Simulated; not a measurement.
`[Cl][InH2]` + ethanol → `CC[O][InH2]` + HCl at 298.15 K and 1 bar (ligand exchange at the In–Cl bond).

Gas-phase electronic energies from the program, PBE0-D4/def2-TZVP geometries. CBS: MP2 limit from def2 TZ/QZ plus the TZ coupled-cluster correction, frozen cores. This one scheme is used for every species. Elements past krypton have def2 core potentials. For In outer-core shells are correlated without core-valence functions, which leaves a few kJ/mol of doubt a bond. One conformer a species, not always the lowest.

| species | CCSD(T)/CBS energy (Eh) | H − E (kJ/mol) | S (J/(mol·K)) |
| --- | --- | --- | --- |
| `[Cl][InH2]` | -650.81839 | 46.3 | 276.1 |
| `CCO` | -154.88256 | 224.2 | 269.4 |
| `CC[O][InH2]` | -345.28422 | 234.3 | 351.8 |
| HCl | -460.38127 | 26.6 | 186.8 |

H − E and S are ideal-gas, rigid-rotor, harmonic terms from PBE0-D4/def2-TZVP, for one conformer and one mirror image of each species. 1 Eh = 2625.50 kJ/mol, R = 8.31446 J/(mol·K).

Q: By hand: ΔE, ΔH, ΔS and ΔG.

A: ΔE = (-345.28422) + (-460.38127) − (-650.81839) − (-154.88256) = 0.03546 Eh = 93.1 kJ/mol. Δ(H − E) = 234.3 + 26.6 − 46.3 − 224.2 = -9.6, so ΔH = 83.5 kJ/mol. ΔS = 351.8 + 186.8 − 276.1 − 269.4 = -6.9 J/(mol·K). ΔG = 83.5 − 298.15 × (-6.9)/1000 = 85.6 kJ/mol.

Q: By hand: the equilibrium constant, and the temperature at which ΔG would vanish if ΔH and ΔS stayed fixed.

A: log₁₀ K = −ΔG/(RT ln 10) = -15.0. ΔH and −TΔS have one sign here, so there is no such temperature.

The number of gas molecules stays the same, so ΔS is small and ΔH decides. A doubt of 5 kJ/mol in ΔE shifts log₁₀ K by 0.9 here. Other conformers and mirror images would add mixing entropy, several J/(mol·K) or more a flexible species. Modes under 60 cm⁻¹, often nearly free rotors, make the harmonic entropy too high. These are equilibria of isolated gas molecules and say nothing of rates. Largest T1 diagnostic: 0.016 (customary marks: 0.02 for closed shells, 0.045 for open ones).

ΔS is within the doubt of such terms, so its sign, and with it that verdict, could turn.

Wall times of runs on species here (2 to 11 atoms): PBE0-D4/def2-TZVP relaxation (4 runs), 0.65 to 29 s each; PBE0-D4/def2-TZVP vibrational analysis (4 runs), 1.5 s to 5.3 min each. They ran on 2 to 4 threads of Arm Neoverse V1 (where recorded). Some hosts were shared, and the program was a development build.
